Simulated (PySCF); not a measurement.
**Telling isomers of C4H5F3N2 apart by NMR**

Computed data (PySCF 2.14.0 with density-fitted response routines): GFN2-xTB structure, shieldings: GIAO PBE0/pcSseg-1. Non-relativistic Hamiltonian, one conformer, rapidly exchanging positions averaged, no solvent model.

Shifts are taken against calculated references (same method and geometry level): 1H (σ = 31.72 ppm) and 13C (σ = 186.93 ppm) vs TMS. Splittings of carbon signals by F and P are missing where no couplings were computed. Where no couplings were computed, multiplicities follow the n + 1 count of equivalent neighbours, and m marks all less simple cases (inequivalent or close neighbours, rings, F or P nearby). Shifts are as computed. Against solution values, carbons near 30 ppm lie about +3 ppm off and those near 130 ppm about +5 ppm. Of 1211 compounds with measured shifts, 218 miss one by over three times the rms of a fit or turn the order of signals round; such compounds aren't used in these exercises. OH and NH positions are gas-phase values without hydrogen bonding to other molecules.

(1) Tabulate the signals of `C=N/N=C(/C)C(F)(F)F`, `C=C/C(=N\N)C(F)(F)F`, `FC(F)(F)C1=NNCC1` and their relative energies.

(2) What is the quickest way to tell C=N/N=C(/C)C(F)(F)F from C=C/C(=N\N)C(F)(F)F?

(3) What is the quickest way to tell C=C/C(=N\N)C(F)(F)F from FC(F)(F)C1=NNCC1?

(4) What is the quickest way to tell C=N/N=C(/C)C(F)(F)F from FC(F)(F)C1=NNCC1?

## Answers

(1) 
| SMILES | carbon types | δC | δH | E rel. (kcal/mol) |
| --- | --- | --- | --- | --- |
| C=N/N=C(/C)C(F)(F)F | 2×C 1×CH2 1×CH3 | 131.8, 116.2, 112.2, 20.1 | 6.11 (m, 1H), 6.01 (m, 1H), 2.23 (s, 3H) | 23.0 |
| C=C/C(=N\N)C(F)(F)F | 2×C 1×CH 1×CH2 | 131.4, 129.9, 126.5, 121.2 | 6.38 (m, 1H), 6.29 (br s, 2H), 6.14 (m, 1H), 5.86 (m, 1H) | 17.7 |
| FC(F)(F)C1=NNCC1 | 2×C 2×CH2 | 135.6, 131.8, 49.9, 31.8 | 5.18 (br s, 1H), 3.86 (m, 2H), 3.02 (m, 2H) | 0.0 |

Energies are electronic energies at PBE0/pcSseg-1 on these geometries, without zero-point or thermal terms, each for the one conformer computed, which needn't be the lowest.

(2) Both give the same number of carbon signals, but DEPT or the intensities differ. The first has a methyl carbon (CH3) at 20.1 ppm, the second an alkene CH at 121.2 ppm. Their most deshielded carbons lie at 131.8 and 131.4 ppm.

(3) Both give the same number of carbon signals, but DEPT or the intensities differ. The first has a terminal =CH2 carbon at 126.5 ppm, the second an sp3 CH2 bonded to N at 49.9 ppm. Their most deshielded carbons lie at 131.4 and 135.6 ppm. In the proton spectra the most deshielded non-exchanging signals are 6.38 (m, 1H) and 3.86 (m, 2H).

(4) Both give the same number of carbon signals, but DEPT or the intensities differ. The first has a C=N carbon (CH2) at 112.2 ppm, the second an sp3 CH2 bonded to N at 49.9 ppm. Their most deshielded carbons lie at 131.8 and 135.6 ppm. In the proton spectra the most deshielded non-exchanging signals are 6.11 (m, 1H) and 3.86 (m, 2H).

Cost: 3 timed runs behind this (PBE0/pcSseg-1 NMR shielding; inputs of 14 atoms) took 24 to 28 s of wall time each, on one thread of Arm Neoverse V1 (where recorded). Some hosts were shared with other jobs, which can slow a run.
